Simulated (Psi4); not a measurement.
ClO, charge +1, triplet, geometry from GFN2-xTB (a state made from the parent by changing its charge; the spin is typed, not shown lowest); MP2.5/def2-SVP (Psi4).

Here is a job for Psi4.
```
memory 2 GB

molecule mol {
1 3
  Cl   -0.000000   -0.000000   -0.463141
  O     0.000000    0.000000    0.984174
}

set basis def2-svp
set reference uhf

energy('mp2.5')
print_variables()
```

Output, abridged:

```
    Information: MP2.5 default algorithm changed to DF in August 2020. Use `set mp_type conv` for previous behavior.
    For method 'MP2.5', SCF Algorithm Type (re)set to DISK_DF.

   => Loading Basis Set <=

    Name: DEF2-SVP
    Role: ORBITAL
    Keyword: BASIS

         ---------------------------------------------------------
                                   SCF
               by Justin Turney, Rob Parrish, Andy Simmonett
                          and Daniel G. A. Smith
                              UHF Reference
         ---------------------------------------------------------

  ==> Geometry <==

    Molecular point group: c2v
    Full point group: C_inf_v

    Geometry (in Angstrom), charge = 1, multiplicity = 3:

       Center              X                  Y                   Z               Mass
    ------------   -----------------  -----------------  -----------------  -----------------
         CL           0.000000000000     0.000000000000    -0.454238002376    34.968852682000
         O            0.000000000000     0.000000000000     0.993076997624    15.994914619570

  Running in c2v symmetry.

  Rotational constants: A = ************  B =      0.73328  C =      0.73328 [cm^-1]
  Rotational constants: A = ************  B =  21983.11781  C =  21983.11781 [MHz]
  Nuclear repulsion =   49.725250309103409

  Charge       = 1
  Multiplicity = 3
  Electrons    = 24
  Nalpha       = 13
  Nbeta        = 11

  ==> Algorithm <==

  SCF Algorithm Type is DISK_DF.
  DIIS enabled.
  MOM disabled.
  Fractional occupation disabled.
  Guess Type is SAD.
  Energy threshold   = 1.00e-08
  Density threshold  = 1.00e-08
  Integral threshold = 1.00e-12

  ==> Primary Basis <==

  Basis Set: DEF2-SVP
    Blend: DEF2-SVP
    Number of shells: 14
    Number of basis functions: 32
    Number of Cartesian functions: 34
    Spherical Harmonics?: true
    Max angular momentum: 2

   => Loading Basis Set <=

    Name: (DEF2-SVP AUX)
    Role: JKFIT
    Keyword: DF_BASIS_SCF

  ==> Integral Setup <==

  ==> DiskDFJK: Density-Fitted J/K Matrices <==

    J tasked:                  Yes
    K tasked:                  Yes
    wK tasked:                  No
    Integrals threads:           1
    Algorithm:                Core
    Integral Cache:           SAVE
    Schwarz Cutoff:          1E-12
    Fitting Condition:       1E-10

   => Auxiliary Basis Set <=

  Basis Set: (DEF2-SVP AUX)
    Blend: DEF2-UNIVERSAL-JKFIT
    Number of shells: 63
    Number of basis functions: 205
    Number of Cartesian functions: 248
    Spherical Harmonics?: true
    Max angular momentum: 4

  Minimum eigenvalue in the overlap matrix is 2.3540054542E-02.
  Reciprocal condition number of the overlap matrix is 7.6435984302E-03.
    Using symmetric orthogonalization.

  ==> Pre-Iterations <==

  SCF Guess: Superposition of Atomic Densities via on-the-fly atomic UHF (no occupation information).

   -------------------------
    Irrep   Nso     Nmo
   -------------------------
     A1        16      16
     A2         2       2
     B1         7       7
     B2         7       7
   -------------------------
    Total      32      32
   -------------------------

  ==> Iterations <==

                           Total Energy        Delta E     RMS |[F,P]|

   @DF-UHF iter SAD:  -533.90629109519068   -5.33906e+02   0.00000e+00
   @DF-UHF iter   1:  -533.53155747626124    3.74734e-01   2.24754e-02 ADIIS/DIIS
   @DF-UHF iter   2:  -533.61592674978363   -8.43693e-02   1.22659e-02 ADIIS/DIIS
   @DF-UHF iter   3:  -533.63470898619744   -1.87822e-02   4.62942e-03 ADIIS/DIIS
   @DF-UHF iter   4:  -533.64062418264871   -5.91520e-03   2.86006e-03 ADIIS/DIIS
   @DF-UHF iter   5:  -533.64424683769175   -3.62266e-03   1.26879e-03 ADIIS/DIIS
   @DF-UHF iter   6:  -533.64603304642173   -1.78621e-03   5.83229e-04 ADIIS/DIIS
   @DF-UHF iter   7:  -533.64640611806203   -3.73072e-04   8.96988e-05 DIIS
   @DF-UHF iter   8:  -533.64641274838016   -6.63032e-06   1.80221e-05 DIIS
   @DF-UHF iter   9:  -533.64641296506295   -2.16683e-07   6.51411e-06 DIIS
   @DF-UHF iter  10:  -533.64641299411744   -2.90545e-08   2.94541e-06 DIIS
   @DF-UHF iter  11:  -533.64641300176368   -7.64624e-09   6.77213e-07 DIIS
   @DF-UHF iter  12:  -533.64641300214635   -3.82670e-10   1.33716e-07 DIIS
   @DF-UHF iter  13:  -533.64641300215283   -6.48015e-12   2.42955e-08 DIIS
   @DF-UHF iter  14:  -533.64641300215317   -3.41061e-13   6.83772e-09 DIIS
  Energy and wave function converged.

  ==> Post-Iterations <==

   @Spin Contamination Metric:   3.758162360E-02
   @S^2 Expected:                2.000000000E+00
   @S^2 Observed:                2.037581624E+00
   @S   Expected:                1.000000000E+00
   @S   Observed:                1.000000000E+00

    Orbital Energies [Eh]
    ---------------------

    Alpha Occupied:

[...]
       3B1    -0.862041

    Alpha Virtual:

[...]
      16A1     3.206150

    Beta Occupied:

[...]
    Beta Virtual:

[...]
    Final Occupation by Irrep:
             A1    A2    B1    B2
    DOCC [     7,    0,    2,    2 ]
    SOCC [     0,    0,    1,    1 ]
    NA   [     7,    0,    3,    3 ]
    NB   [     7,    0,    2,    2 ]

  @DF-UHF Final Energy:  -533.64641300215317

   => Energetics <=

    Nuclear Repulsion Energy =             49.7252503091034086
    One-Electron Energy =                -826.1708572352356441
    Two-Electron Energy =                 242.7991939239789758
    Total Energy =                       -533.6464130021531673

  UHF NO Occupations:
  HONO-2 :    2 B2 1.9934495
  HONO-1 :    3 B1 1.0000000
  HONO-0 :    3 B2 1.0000000
  LUNO+0 :    4 B1 0.0065505
  LUNO+1 :    4 B2 0.0065505
  LUNO+2 :    8 A1 0.0041776
  LUNO+3 :    9 A1 0.0011625

Computation Completed

Properties will be evaluated at   0.000000,   0.000000,   0.000000 [a0]

Properties computed using the SCF density matrix

 Multipole Moments:

 ------------------------------------------------------------------------------------
[...]
  DIE_IF_NOT_CONVERGED          => (empty)
[...]
  MBIS_RADIAL_POINTS            => (empty)
  MBIS_SPHERICAL_POINTS         => (empty)
  MOLDEN_WITH_VIRTUAL           => (empty)
  MOLDEN_WRITE                  => (empty)
  MO_DIIS_NUM_VECS              => (empty)
  MO_MAXITER                    => (empty)
  MO_STEP_MAX                   => (empty)
  MP2_AMP_TYPE                  => (empty)
  MP2_OS_SCALE                  => (empty)
  MP2_SOS_SCALE                 => (empty)
  MP2_SOS_SCALE2                => (empty)
  MP2_SS_SCALE                  => (empty)
  MP2_TYPE                      => (empty)
  MP_TYPE                       => (empty)
  NAT_ORBS                      => FALSE           !
  NUM_FROZEN_DOCC               => (empty)
  NUM_FROZEN_UOCC               => (empty)
  NUM_GPUS                      => (empty)
  OCC_ORBS_PRINT                => (empty)
  OEPROP                        => (empty)
  OO_SCALE                      => (empty)
  OPT_METHOD                    => (empty)
  ORBITAL_OPTIMIZER_PACKAGE     => (empty)
  ORB_OPT                       => FALSE           !
  ORB_RESP_SOLVER               => (empty)
  ORTH_TYPE                     => (empty)
  PARENT_SYMMETRY               => (empty)
  PCG_BETA_TYPE                 => (empty)
  PCG_CONVERGENCE               => (empty)
  PCG_MAXITER                   => (empty)
  PCM                           => (empty)
  PE                            => (empty)
  PPL_TYPE                      => (empty)
  PRINT                         => (empty)
  PRINT_NOONS                   => (empty)
  PROPERTIES                    => (empty)
  PROPERTIES_ORIGIN             => (empty)
  PUREAM                        => (empty)
  QCHF                          => (empty)
  QC_MODULE                     => (empty)
  RAS1                          => (empty)
  RAS2                          => (empty)
  RAS3                          => (empty)
  RAS4                          => (empty)
  READ_SCF_3INDEX               => (empty)
  REGULARIZATION                => (empty)
  REG_PARAM                     => (empty)
  RELATIVISTIC                  => (empty)
  REMP_A                        => (empty)
  RESTRICTED_DOCC               => (empty)
  RESTRICTED_UOCC               => (empty)
  RMS_MOGRAD_CONVERGENCE        => (empty)
  R_CONVERGENCE                 => (empty)
  SCF_TYPE                      => DISK_DF         !
  SCREENING                     => (empty)
  SCS_TYPE                      => (empty)
  SOCC                          => (empty)
  SOS_TYPE                      => (empty)
  TRIPLES_IABC_TYPE             => (empty)
  WFN                           => (empty)
  WFN_TYPE                      => DF-OMP2.5       !
  WRITER_FILE_LABEL             => (empty)
  ZORA_BASIS_TOLERANCE          => (empty)
  ZORA_NR_DEBUG                 => (empty)
  ZORA_PRUNING_SCHEME           => (empty)
  ZORA_RADIAL_POINTS            => (empty)
  ZORA_SPHERICAL_POINTS         => (empty)

	For this residual convergence, default PCG convergence is:     1.00e-07
	For this energy convergence, default residual convergence is:     3.16e-07

 ==============================================================================
 ==============================================================================
 ==============================================================================

                    DF-MP2.5
              Program Written by Ugur Bozkaya
              Latest Revision September 9, 2017

 ==============================================================================
 ==============================================================================
 ==============================================================================

	MO spaces...

	 FC   AOCC   BOCC  AVIR   BVIR   FV
	------------------------------------------
	  0    13    11    19     21     0

	Number of basis functions in the DF-CC basis: 110

	Total memory requirement for DF+CC int:      2.51 MB

	Computing DF-MP2 energy ...
	=======================================================================
	Nuclear Repulsion Energy (a.u.)    :    49.72525030910341
	DF-HF Energy (a.u.)                :  -533.64641300215317
	REF Energy (a.u.)                  :  -533.64641300215317
	Alpha-Alpha Contribution (a.u.)    :    -0.04090404359098
	Alpha-Beta Contribution (a.u.)     :    -0.21033125612552
	Beta-Beta Contribution (a.u.)      :    -0.04748102078303
	Scaled_SS Correlation Energy (a.u.):    -0.02946168812467
	Scaled_OS Correlation Energy (a.u.):    -0.25239750735062
	DF-SCS-MP2 Total Energy (a.u.)     :  -533.92827219762853
	DF-SOS-MP2 Total Energy (a.u.)     :  -533.91984363511631
	DF-SCS(N)-MP2 Total Energy (a.u.)  :  -533.80197071545149
	DF-MP2 Correlation Energy (a.u.)   :    -0.29871632049953
	DF-MP2 Total Energy (a.u.)         :  -533.94512932265275
	=======================================================================

	=======================================================================
	================ MP2.5 FINAL RESULTS ==================================
	=======================================================================
	Nuclear Repulsion Energy (a.u.)    :    49.72525030910341
	SCF Energy (a.u.)                  :  -533.64641300215317
	REF Energy (a.u.)                  :  -533.64641300215317
	Alpha-Alpha Contribution (a.u.)    :    -0.03993261192087
	Alpha-Beta Contribution (a.u.)     :    -0.21831809284653
	Beta-Beta Contribution (a.u.)      :    -0.04575635306617
	DF-MP3 Correlation Energy (a.u.)   :    -0.30929779516759
	DF-MP3 Total Energy (a.u.)         :  -533.95571079732076
	DF-MP2.5 Correlation Energy (a.u.) :    -0.30400705783358
	DF-MP2.5 Total Energy (a.u.)       :  -533.95042005998675
	=======================================================================

  Variable Map:
  ----------------------------------------------------------------------------
[...]
  Array Variable Map:
  ----------------------------------------------------------------------------
[...]
[...]
```
